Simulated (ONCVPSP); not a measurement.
# Al (Z = 13) ONCV: all-electron and pseudo phase curves

* Element: Al
* Generator: ONCVPSP 4.0.1
* Type: optimised norm-conserving Vanderbilt (ONCV)
* Functional: PBE
* Relativity: scalar-relativistic
* Frozen core: [He]
* Valence charge: 11
* Reference configuration: 2s2 2p6 3s2 3p1
* Partial waves: 2s+3s: rc 1.05 bohr, ncon 4, nbas 8, qcut 8.6 1/bohr, 2 projectors; 2p+3p: rc 0.95 bohr, ncon 4, nbas 8, qcut 16.6 1/bohr, 2 projectors
* Local potential: polynomial inside 0.80 bohr (lpopt 5, dvloc0 4 Ha)
* Core correction: none

The phase is arctan(r·R′/R) of the radial function R(r), unwrapped; energies in Ha, scanned from -5 to 5 Ha. A pole is an energy at which the radial function vanishes at the test radius. The pseudo phase is shifted by a multiple of π to meet the all-electron one at the reference energy, and phase errors are pseudo minus all-electron; the curves can meet again beyond the range given. Levels narrower than the energy grid can be missing from the lists of poles.

```tsv
channel	radius (bohr)	reference energy (Ha)	poles, all-electron	poles, pseudo	unbroken range about the reference energy with phases within 0.05 rad	phase error 1 Ha above the reference energy (rad)
s	1.07	-0.28	-3.04	-3.04	the whole range	-0.000
p	0.96	-0.10	-1.29	-1.29	the whole range	+0.000
```

Phases in the p channel:

```json
{"E (Ha)": "-4.96", "all-electron": "0.677", "pseudo": "0.678"}
{"E (Ha)": "-4.72", "all-electron": "0.571", "pseudo": "0.571"}
{"E (Ha)": "-4.48", "all-electron": "0.435", "pseudo": "0.435"}
{"E (Ha)": "-4.24", "all-electron": "0.260", "pseudo": "0.260"}
{"E (Ha)": "-4.00", "all-electron": "0.043", "pseudo": "0.043"}
{"E (Ha)": "-3.76", "all-electron": "-0.210", "pseudo": "-0.210"}
{"E (Ha)": "-3.52", "all-electron": "-0.474", "pseudo": "-0.474"}
{"E (Ha)": "-3.28", "all-electron": "-0.716", "pseudo": "-0.716"}
{"E (Ha)": "-3.04", "all-electron": "-0.918", "pseudo": "-0.918"}
{"E (Ha)": "-2.80", "all-electron": "-1.079", "pseudo": "-1.079"}
{"E (Ha)": "-2.56", "all-electron": "-1.206", "pseudo": "-1.206"}
{"E (Ha)": "-2.32", "all-electron": "-1.306", "pseudo": "-1.306"}
{"E (Ha)": "-2.08", "all-electron": "-1.387", "pseudo": "-1.387"}
{"E (Ha)": "-1.84", "all-electron": "-1.453", "pseudo": "-1.453"}
{"E (Ha)": "-1.60", "all-electron": "-1.510", "pseudo": "-1.510"}
{"E (Ha)": "-1.36", "all-electron": "-1.558", "pseudo": "-1.558"}
{"E (Ha)": "-1.12", "all-electron": "-1.602", "pseudo": "-1.602"}
{"E (Ha)": "-0.88", "all-electron": "-1.641", "pseudo": "-1.641"}
{"E (Ha)": "-0.64", "all-electron": "-1.677", "pseudo": "-1.677"}
{"E (Ha)": "-0.40", "all-electron": "-1.711", "pseudo": "-1.711"}
{"E (Ha)": "-0.16", "all-electron": "-1.743", "pseudo": "-1.743"}
{"E (Ha)": "0.08", "all-electron": "-1.775", "pseudo": "-1.775"}
{"E (Ha)": "0.32", "all-electron": "-1.807", "pseudo": "-1.807"}
{"E (Ha)": "0.56", "all-electron": "-1.839", "pseudo": "-1.839"}
{"E (Ha)": "0.80", "all-electron": "-1.871", "pseudo": "-1.871"}
{"E (Ha)": "1.04", "all-electron": "-1.905", "pseudo": "-1.905"}
{"E (Ha)": "1.28", "all-electron": "-1.941", "pseudo": "-1.941"}
{"E (Ha)": "1.52", "all-electron": "-1.980", "pseudo": "-1.980"}
{"E (Ha)": "1.76", "all-electron": "-2.022", "pseudo": "-2.021"}
{"E (Ha)": "2.00", "all-electron": "-2.067", "pseudo": "-2.067"}
{"E (Ha)": "2.24", "all-electron": "-2.118", "pseudo": "-2.118"}
{"E (Ha)": "2.48", "all-electron": "-2.175", "pseudo": "-2.175"}
{"E (Ha)": "2.72", "all-electron": "-2.240", "pseudo": "-2.240"}
{"E (Ha)": "2.96", "all-electron": "-2.314", "pseudo": "-2.313"}
{"E (Ha)": "3.20", "all-electron": "-2.400", "pseudo": "-2.398"}
{"E (Ha)": "3.44", "all-electron": "-2.498", "pseudo": "-2.496"}
{"E (Ha)": "3.68", "all-electron": "-2.611", "pseudo": "-2.609"}
{"E (Ha)": "3.92", "all-electron": "-2.739", "pseudo": "-2.736"}
{"E (Ha)": "4.16", "all-electron": "-2.882", "pseudo": "-2.878"}
{"E (Ha)": "4.40", "all-electron": "-3.036", "pseudo": "-3.031"}
{"E (Ha)": "4.64", "all-electron": "-3.195", "pseudo": "-3.189"}
{"E (Ha)": "4.88", "all-electron": "-3.352", "pseudo": "-3.345"}
```

The ONCVPSP run behind this took 5 s of wall time on one thread (processor not recorded).
